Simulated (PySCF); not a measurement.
HfBH5O3

HfBH5O3 is a small molecule, neutral, singlet. The structure, one conformer, was relaxed in the gas phase by PBE0-D3(BJ)/def2-SVP. No frequency run checks that it is a minimum.

SMILES: [BH2][Hf]([OH])([OH])[OH]

```xyz
10

O     1.212   -1.699   -0.332
Hf    0.241   -0.039   -0.456
O    -1.364   -0.070   -1.519
O     1.351    1.518   -0.704
B    -0.763    0.184    1.742
H     1.779   -2.467   -0.351
H    -2.108   -0.200   -2.104
H     1.833    2.308   -0.936
H    -0.827    1.208    2.396
H    -1.312   -0.768    2.266
```
Atom numbers follow the order of the file, from 1.

Shieldings: GIAO PBE0/pcSseg-1, def2-SVP on Hf; none for Hf. Shifts are against computed references at the same level: H TMS (σ 31.27 ppm).

Q: Give the isotropic shieldings and shifts of the distinct atoms.

A: 
```tsv
atoms	bonded to	σ (ppm)	δ (ppm)
O1	1 Hf + 1 H	153.6	-
O3	1 Hf + 1 H	147.6	-
O4	1 Hf + 1 H	158.3	-
B5	1 Hf + 2 H	-52.3	-
H6	1 O	28.55	2.72
H7	1 O	28.51	2.76
H8	1 O	28.55	2.71
H9	1 B	18.24	13.03
H10	1 B	18.32	12.95
```

Values are those of this one static structure; atoms that internal rotation interchanges would show their mean in an NMR spectrum.

Q: By CAM-B3LYP/def2-SVPD (TDDFT singlets, Tamm-Dancoff triplets, ionisation by delta-SCF), where does absorption start, and what does vertical ionisation take?

A: The lowest singlet lies at 2.95 eV (f 0.005), the strongest of the first 6 at 5.97 eV (f 0.027), the lowest triplet at 1.95 eV; vertical ionisation takes 8.78 eV.

Shieldings and excitations lack spin-orbit coupling, which matters at and next to atoms heavier than Zn. Atoms past Kr carry effective core potentials.

The 2 runs behind this took 72 s in all, one thread each of Arm Neoverse V1 on a shared host, launched as `OMP_NUM_THREADS=1 python cluster_run.py task.json out`.
